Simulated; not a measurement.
```yaml
crystal:
  periodic: [false, false, false]
  atoms:
    - {symbol: B, position_ang: [-0.745351, -2.059628, 0.785126]}
    - {symbol: N, position_ang: [-0.428660, -0.782210, 0.200968]}
    - {symbol: Si, position_ang: [0.155579, -0.781493, -1.437053]}
    - {symbol: C, position_ang: [1.968807, -1.352980, -1.555288]}
    - {symbol: Si, position_ang: [-0.607720, 0.693365, 1.057571]}
    - {symbol: C, position_ang: [-2.042835, 1.662700, 0.457224]}
    - {symbol: C, position_ang: [1.001309, 1.680683, 1.064176]}
    - {symbol: H, position_ang: [-0.518208, -3.038875, 0.089602]}
    - {symbol: H, position_ang: [-1.047530, -2.157043, 1.787680]}
    - {symbol: H, position_ang: [-0.667158, -1.667652, -2.315091]}
    - {symbol: H, position_ang: [0.030911, 0.583904, -1.981284]}
    - {symbol: H, position_ang: [2.067186, -2.325969, -1.168904]}
    - {symbol: H, position_ang: [2.330472, -1.252181, -2.572897]}
    - {symbol: H, position_ang: [2.624568, -0.696481, -1.038929]}
    - {symbol: H, position_ang: [-0.970344, 0.258491, 2.547201]}
    - {symbol: H, position_ang: [-1.865779, 1.930793, -0.614194]}
    - {symbol: H, position_ang: [-2.993369, 1.089602, 0.551438]}
    - {symbol: H, position_ang: [-2.185095, 2.562124, 1.003620]}
    - {symbol: H, position_ang: [1.848030, 1.128944, 1.453723]}
    - {symbol: H, position_ang: [0.866643, 2.591075, 1.679235]}
    - {symbol: H, position_ang: [1.239979, 1.980678, 0.047508]}
basis:
  gaussian: {orbitals: def2-TZVP}
hamiltonian: {xc: {name: wB97}}
output: {forces: true}
```

```sh
$ dft run in.yaml --threads 4 --pin off --events-out ev --progress --plain --max-ram 66560MiB --backend cuda --devices 0, --max-vram 37GiB
```

Shortened log:

```
Functional definition: wB97
1984 factors; their error is unknown
761 factors; integrals over basis functions are off by at most 1.7e-5 eV
mean field evaluation 1: about -21255.6574 eV, gradient 6.5e1 eV
mean field evaluation 2: about -21259.1081 eV, gradient 5.2e1 eV
mean field evaluation 4: about -21264.5123 eV, gradient 2.9e0 eV
mean field evaluation 8: about -21264.5339 eV, gradient 1.0e-1 eV
mean field evaluation 16: about -21264.4883 eV, gradient 2.2e-4 eV
mean field -21264.48829999 eV, -781.4555314366 hartree, gradient 1.9e-5 eV, S^2 0.000000; 0 other end points of the search recorded, 0 dependent functions left out
reference -21264.48828415 eV, -781.4555308548 hartree; 36, 36 occupied and 277, 277 virtual orbitals, 1984 factors
Total energy: -21264.48828415 eV, -781.4555308548 hartree
Atom 0 at    -0.745351    -2.059628     0.785126 Å, force     2.229996     0.698479    -5.288618 eV/Å
Atom 1 at    -0.428660    -0.782210     0.200968 Å, force    -0.283525    -1.314931    -0.116943 eV/Å
Atom 2 at     0.155579    -0.781493    -1.437053 Å, force     0.838844    -0.712111    -0.714319 eV/Å
Atom 3 at     1.968807    -1.352980    -1.555288 Å, force    -1.372006     1.500016    -0.759645 eV/Å
Atom 4 at    -0.607720     0.693365     1.057571 Å, force     0.031873     0.037213     2.883704 eV/Å
Atom 5 at    -2.042835     1.662700     0.457224 Å, force    -0.556497    -0.615552    -1.542458 eV/Å
Atom 6 at     1.001309     1.680683     1.064176 Å, force    -0.796267     0.278366     0.144964 eV/Å
Atom 7 at    -0.518208    -3.038875     0.089602 Å, force    -0.259349     0.204298     0.203148 eV/Å
Atom 8 at    -1.047530    -2.157043     1.787680 Å, force    -1.631438    -0.390866     4.745727 eV/Å
Atom 9 at    -0.667158    -1.667652    -2.315091 Å, force     0.027698     0.096277     0.220934 eV/Å
Atom 10 at     0.030911     0.583904    -1.981284 Å, force    -0.006606     0.301503     0.020723 eV/Å
Atom 11 at     2.067186    -2.325969    -1.168904 Å, force     0.286706    -1.466983     0.329726 eV/Å
Atom 12 at     2.330472    -1.252181    -2.572897 Å, force    -0.151711    -0.493252    -0.465026 eV/Å
Atom 13 at     2.624568    -0.696481    -1.038929 Å, force     0.542240     0.688134     1.018293 eV/Å
Atom 14 at    -0.970344     0.258491     2.547201 Å, force     0.462675     0.433975    -1.309589 eV/Å
Atom 15 at    -1.865779     1.930793    -0.614194 Å, force    -0.378827    -0.133151     0.653349 eV/Å
Atom 16 at    -2.993369     1.089602     0.551438 Å, force     0.663037     0.221755    -0.226348 eV/Å
Atom 17 at    -2.185095     2.562124     1.003620 Å, force    -0.015946     1.021640     0.576925 eV/Å
Atom 18 at     1.848030     1.128944     1.453723 Å, force     0.142665    -0.252983     0.170676 eV/Å
Atom 19 at     0.866643     2.591075     1.679235 Å, force     0.099271    -0.325370    -0.300320 eV/Å
Atom 20 at     1.239979     1.980678     0.047508 Å, force     0.127166     0.223544    -0.244904 eV/Å
Dipole moment:     0.129213     0.248377    -0.107655 e Å
```

Hardware: 4 threads of an AMD EPYC 7R13 on a shared host and a share of an NVIDIA H100 80 GB. Wall time 4.7 s, peak host memory 0.96 GiB.
